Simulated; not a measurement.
Species: Rf II. Configuration: [Rn] 5f14 6d1 7s2. Method: scalar-relativistic Kohn-Sham, TASK exchange with Perdew-Wang LDA correlation, spin-polarised, spherical densities, finite nucleus; open shells are filled with parallel spins first (spin-orbit coupling, left out, can overturn this in heavy ions); meta-GGA in the generalised Kohn-Sham scheme; Fermi nuclear charge, rms radius 5.95 fm (estimated from 0.836 A^(1/3) + 0.57 fm); computed with a radial shooting solver on a logarithmic mesh with Libxc functionals.

X-ray form factor f0, the Fourier transform of the density (f0(0) = 103):

| sin(theta)/lambda (1/angstrom) | f0 (electrons) |
|---|---|
| 0.05 | 101.737 |
| 0.1 | 98.433 |
| 0.15 | 94.043 |
| 0.2 | 89.275 |
| 0.25 | 84.451 |
| 0.3 | 79.715 |
| 0.4 | 70.893 |
| 0.5 | 63.342 |
| 0.6 | 57.108 |
| 0.8 | 47.670 |
| 1 | 40.894 |
| 1.25 | 34.597 |
| 1.5 | 29.603 |
| 2 | 21.765 |

Cost: the calculation behind this needed 0.37 s (wall time) on one thread (processor not recorded).
